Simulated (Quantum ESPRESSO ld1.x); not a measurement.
The numbers below are computed, except where a source is named.
Species: Fr4+. Configuration: [Hg] 6p2.5 7s0.5 (fractional occupations, a model configuration). Code: ld1.x of Quantum ESPRESSO 7.5. Model: scalar-relativistic Kohn-Sham, LDA (Slater exchange, Perdew-Wang correlation), spin-polarised, spherical densities, point nucleus; open shells are filled with parallel spins first.

Radial electron density D(r) = 4 pi r^2 rho(r):

```
   r/bohr * D(r) (the largest magnitude, 167, reaches the edge; | marks zero)
 0.000677 |  *
0.0007944 |   *
0.0009248 |    *
 0.001085 |     *
 0.001274 |       *
 0.001495 |        *
 0.001754 |          *
 0.002042 |             *
 0.002396 |               *
 0.002812 |                   *
   0.0033 |                      *
 0.003872 |                          *
 0.004508 |                             *
  0.00529 |                                 *
 0.006208 |                                    *
 0.007285 |                                      *
 0.008481 |                                       *
 0.009953 |                                        *
  0.01168 |                                       *
  0.01371 |                                     *
  0.01608 |                                    *
  0.01872 |                                   *
  0.02197 |                                    *
  0.02579 |                                       *
  0.03026 |                                            *
  0.03551 |                                                  *
  0.04134 |                                                     *
  0.04851 |                                                      *
  0.05693 |                                                   *
  0.06681 |                                              *
   0.0784 |                                           *
  0.09127 |                                            *
   0.1071 |                                                *
   0.1257 |                                                   *
   0.1475 |                                                *
   0.1731 |                                        *
   0.2015 |                                *
   0.2365 |                              *
   0.2775 |                                 *
   0.3257 |                                    *
   0.3822 |                               *
   0.4449 |                       *
   0.5221 |               *
   0.6127 |           *
    0.719 |          *
   0.8437 |        *
   0.9823 |      *
    1.153 |    *
    1.353 |  *
    1.587 | *
    1.848 |*
    2.169 |*
    2.545 *
    2.986 *
    3.505 *
     4.08 *
    4.788 *
    5.619 *
    6.594 *
    7.738 *
```

D(r) has 4 maxima, at r = 0.00956, 0.0459, 0.128, 0.320 bohr, and minima at 0.0189, 0.0810, 0.227 bohr, inside which lie 1.86, 10.89, 30.01 electrons.

The calculation behind this needed 1.1 s (wall time) on one thread (processor not recorded).
